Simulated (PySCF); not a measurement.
C₇H₈N₂.
Numbering: `[CH3:1]/[N:2]=[CH:3]/[c:4]1[cH:5][cH:6][cH:7][cH:8][n:9]1` (hydrogens: H10, H11, H12 on C1; H13 on C3; H14 on C5; H15 on C6; H16 on C7; H17 on C8)

The same species was optimised twice, with GFN2-xTB and with PBE0-D3(BJ)/def2-SVP (PySCF), and the same property calculations (PySCF, gas phase) were run on both structures.

```tsv
coordinate	GFN2-xTB	PBE0-D3(BJ)/def2-SVP	change
C3–C4 (Å)	1.459	1.475	+0.016
C8–N9 (Å)	1.318	1.329	+0.011
C6–C7 (Å)	1.388	1.395	+0.007
C7–C8 (Å)	1.388	1.395	+0.007
C1–N2 (Å)	1.425	1.432	+0.007
C5–C6 (Å)	1.382	1.388	+0.006
N2=C3 (Å)	1.261	1.267	+0.006
C4–C5 (Å)	1.397	1.401	+0.004
C4–N9 (Å)	1.332	1.336	+0.004
C1–N2–C3 (°)	120.3	118.8	-1.5
C3–C4–C5 (°)	121.8	121.1	-0.7
N2–C3–C4 (°)	121.8	122.3	+0.5
C5–C4–N9 (°)	122.5	123.0	+0.5
C4–N9–C8 (°)	118.4	118.1	-0.3
C4–C5–C6 (°)	118.6	118.4	-0.2
C6–C7–C8 (°)	118.2	118.4	+0.2
C3–C4–N9 (°)	115.7	115.9	+0.2
N2–C3–C4–C5 (°)	-1	0	+1
```

Rotational constants: A = 5255, B = 944.3, C = 804.5 MHz (GFN2-xTB) against A = 5200, B = 933.4, C = 795.2 MHz (PBE0-D3(BJ)/def2-SVP).

On the GFN2-xTB structure: lowest singlet, TDDFT (eV) 4.17 [PBE0/def2-SVPD]; lowest triplet, Tamm–Dancoff (eV) 3.43 [PBE0/def2-SVPD]; isotropic polarisability (au) 100.6 [PBE0/def2-SVPD]; HOMO (eV) -7.28 [PBE0/def2-SVPD]; LUMO (eV) -1.56 [PBE0/def2-SVPD]; dipole (D) 1.01 [PBE0/def2-SVPD]; HOMO (eV) -7.27 [PBE0/pcSseg-1]; LUMO (eV) -1.50 [PBE0/pcSseg-1]; dipole (D) 0.92 [PBE0/pcSseg-1]; GIAO shielding of C1 (ppm) 135.2 [PBE0/pcSseg-1]; GIAO shielding of N2 (ppm) -119.9 [PBE0/pcSseg-1]; GIAO shielding of C3 (ppm) 17.2 [PBE0/pcSseg-1]; GIAO shielding of C4 (ppm) 26.4 [PBE0/pcSseg-1]; GIAO shielding of C5 (ppm) 59.3 [PBE0/pcSseg-1]; GIAO shielding of C6 (ppm) 45.1 [PBE0/pcSseg-1]; GIAO shielding of C7 (ppm) 57.6 [PBE0/pcSseg-1]; GIAO shielding of C8 (ppm) 32.1 [PBE0/pcSseg-1].

Question: What do these properties become on the PBE0-D3(BJ)/def2-SVP structure?

Answer: 
```csv
property,level,on GFN2-xTB,on PBE0-D3(BJ)/def2-SVP,change
"lowest singlet, TDDFT (eV)",PBE0/def2-SVPD,4.17,4.21,+0.04
"lowest triplet, Tamm–Dancoff (eV)",PBE0/def2-SVPD,3.43,3.42,-0.01
isotropic polarisability (au),PBE0/def2-SVPD,100.6,102.0,+1.4
HOMO (eV),PBE0/def2-SVPD,-7.28,-7.30,-0.02
LUMO (eV),PBE0/def2-SVPD,-1.56,-1.60,-0.04
dipole (D),PBE0/def2-SVPD,1.01,1.03,+0.02
"energy, GFN2-xTB geometry as zero (kcal/mol)",PBE0/def2-SVPD,0.0,-0.8,-0.8
HOMO (eV),PBE0/pcSseg-1,-7.27,-7.29,-0.02
LUMO (eV),PBE0/pcSseg-1,-1.50,-1.54,-0.04
dipole (D),PBE0/pcSseg-1,0.92,0.93,+0.01
"energy, GFN2-xTB geometry as zero (kcal/mol)",PBE0/pcSseg-1,0.0,-0.4,-0.4
GIAO shielding of C1 (ppm),PBE0/pcSseg-1,135.2,133.4,-1.8
GIAO shielding of N2 (ppm),PBE0/pcSseg-1,-119.9,-117.4,+2.5
GIAO shielding of C3 (ppm),PBE0/pcSseg-1,17.2,14.2,-3.0
GIAO shielding of C4 (ppm),PBE0/pcSseg-1,26.4,24.7,-1.7
GIAO shielding of C5 (ppm),PBE0/pcSseg-1,59.3,57.6,-1.7
GIAO shielding of C6 (ppm),PBE0/pcSseg-1,45.1,43.2,-1.9
GIAO shielding of C7 (ppm),PBE0/pcSseg-1,57.6,55.0,-2.6
GIAO shielding of C8 (ppm),PBE0/pcSseg-1,32.1,29.6,-2.5
```

The heavy atoms differ by 0.017 Å rms after alignment. Among bonds between heavy atoms C3–C4 changes most (+0.016 Å). Changes are differences of the printed values. Neither structure is proved a minimum here.

The values belong to the conformer `[CH3:1]/[N:2]=[CH:3]/[c:4]1[cH:5][cH:6][cH:7][cH:8][n:9]1`: N2–C3–C4–C5 0°.

Wall times with 17 atoms in the input: PBE0/pcSseg-1 NMR shielding (2 runs), 27 to 34 s each; PBE0-D3(BJ)/def2-SVP geometry optimisation, 70 s; TDDFT PBE0/def2-SVPD (2 runs), 53 s to 6.3 min each. They ran on one thread (processor not recorded). The times give a sense of scale, and aren't a controlled comparison.
